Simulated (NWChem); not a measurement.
Isomers of C2H3FO2Si, each optimised at PBE0/def2-SVP with NWChem, gas phase unless a solvent is named. Flexible species stand in one conformer each, which need not be the lowest. 

A: O=C1C[Si@@H](F)O1
B: C=C1O[SiH](F)O1
C: [Si@H]1(COC1=O)F
D: O=C1O[SiH2][C@H]1F

Q: Rank them by orbital gap (eV), PBE0/def2-SVP, lowest first.

A: C (6.53), B (6.98), D (7.43), A (8.11)
